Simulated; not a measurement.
CH3BBrFO (`BOC(F)Br`), charge 0, multiplicity 1.

(1) Give a relaxed structure at PBE0-D4/def2-TZVP. (Estimate.)

Answers

(1) The calculation gave: 
Cartesian coordinates in Å:
```
B 1.3156 -0.2355 0.4455
O 0.2483 -0.6182 -0.2995
C -0.8537 0.1817 -0.4255
F -1.1574 0.2837 -1.7258
Br -2.3674 -0.6144 0.5093
H 1.2984 0.8279 0.9976
H 2.2255 -1.0013 0.4980
H -0.7094 1.1761 0.0005
```

Wall time of a run on this molecule: PBE0-D4/def2-TZVP vibrational analysis, 87 s. It ran on 4 threads of Arm Neoverse V2. Shared host; development build.
